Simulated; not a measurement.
Reactions of C3H5FO (`FCC1CO1`).

Program: an electronic-structure code. Geometries: PBE0-D4/def2-TZVP. ΔE: electronic, gas phase. CCSD(T)/CBS adds triple-zeta CCSD(T) − MP2 to the extrapolated MP2 energy (def2 sets, frozen cores). This one scheme is used for every species. DFT in def2-TZVPP. For Ge outer-core shells are correlated without core-valence functions, which leaves a few kJ/mol of doubt a bond. Scalar relativity is left out up to krypton. Each species was taken in one conformer, which may not be the lowest.

```tsv
reaction	CCSD(T)/CBS(def2) (kcal/mol)
`FCC1CO1` + CH₃OH → `COCF` + `C1CO1`	?
`FCC1CO1` + NH₃ → `NC1CO1` + `CF`	5.0
`FCC1CO1` + `N[SiH](O)F` → `N[SiH](F)OCF` + `C1CO1`	8.6
`FCC1CO1` + `[OH][GeH3]` → `[GeH3][O]C1CO1` + `CF`	8.2
```

Fill in the missing values. (Best estimate.)

The program gave: `FCC1CO1` + CH₃OH → `COCF` + `C1CO1`: +3.3 kcal/mol.

Largest T1 diagnostic: 0.012, for `[GeH3][O]C1CO1`.

Wall-clock times of runs on species here: PBE0-D4/def2-TZVP vibrational analysis (9 runs), 7.5 s to 4.1 min each. They ran on 2 to 4 threads of various AMD EPYC, Arm Neoverse and Intel Xeon processors (where recorded). Some shared hosts; development build.
